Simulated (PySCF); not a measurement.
## Computed properties of Zn(Cl)(SMe) (CH₃ClSZn), SMILES [S](C)[Zn][Cl]

Zn(Cl)(SMe) (CH₃ClSZn), SMILES [Cl][Zn][S]C. Geometry: PBE0-D3(BJ)/def2-SVP. The structure was generated by enumeration; whether it is a known compound was not checked. One conformer was computed; it need not be the lowest. All values are computed for the isolated molecule unless a solvent is named; none is compared with measurement here.

**Structure.** The optimised structure has Cs symmetry. All 15 harmonic modes at PBE0-D3(BJ)/def2-SVP (PySCF) are real, so it is a minimum. With heavy atoms numbered as in [Zn:1]([Cl:2])[S:3][CH3:4], the shortest bond between them is S3–C4 at 1.830 Å and the longest Zn1–S3 at 2.166 Å.

**Vibrations.** The strongest infrared lines (harmonic, unscaled, degenerate partners summed) lie at 484 cm⁻¹ (72 km/mol, Zn 51 %, Cl 29 %, S 19 %), 3068 cm⁻¹ (22 km/mol, H 98 %), 1337 cm⁻¹ (12 km/mol, H 87 %, C 13 %). The softest mode is at 68 cm⁻¹ and the zero-point energy is 25.2 kcal/mol.

**Electronic structure.** M06-2X/def2-TZVP (PySCF) places the frontier levels at -8.24 and -0.61 eV, a gap of 7.63 eV, and gives a dipole moment of 2.03 D and a mean polarisability of 65.9 bohr³. PBE/def2-TZVP (PySCF) at the same geometry gives -5.91 and -2.09 eV, so its gap is 3.81 eV narrower. An orbital gap is neither the optical nor the fundamental gap.

**Excitations.** TDDFT-ωB97X/def2-SVPD (PySCF) has S1 at 4.82 eV (257 nm, f = 0.012, weak); the most intense of the 10 singlets computed lies at 6.94 eV (f = 0.37). T1 (TDA) is at 4.56 eV. TDDFT-PBE/def2-SVPD (PySCF) puts S1 at 3.89 eV. No vertical singlet excitation falls in the visible range (under 3.1 eV).

**NMR.** GIAO shifts at KT2/pcSseg-1 (PySCF) (non-relativistic, atoms alike by connectivity averaged): ¹³C at 13.4 ppm against TMS; ¹H at 2.4 ppm against TMS. Without spin–orbit terms, shifts of atoms bonded to Cl or Br come out too high.
